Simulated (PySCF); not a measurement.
## Correlation energy of Fm⁸²⁺ (fermium, charge +82)

[Ar], closed-shell 1S. Computed with PySCF 2.14 in an uncontracted even-tempered set (16 s from 31 bohr⁻², ratio 2.5; 10 p from 40 bohr⁻², ratio 2.5; 4 d from 160 bohr⁻², ratio 2.7; 4 f from 240 bohr⁻², ratio 2.7), with no relativity, point nucleus. Frozen: 1s2; 16 electrons correlated; the 17 highest virtual orbitals of each spin left out.

```csv
level,correlation energy (mhartree)
CCSD,-635.79
(T),-0.44
CCSD(T),-636.23
```

Diagnostics: T1 = 9.2e-05, D1 = 0.0002, largest double amplitude 0.009.

A non-relativistic calculation at this Z misses sizeable relativistic shifts.

Cost of the coupled-cluster step: of the order of 5 core-seconds, for 16 correlated electrons.

At this charge a non-relativistic calculation is a model, useful for the Z dependence of the correlation energy.
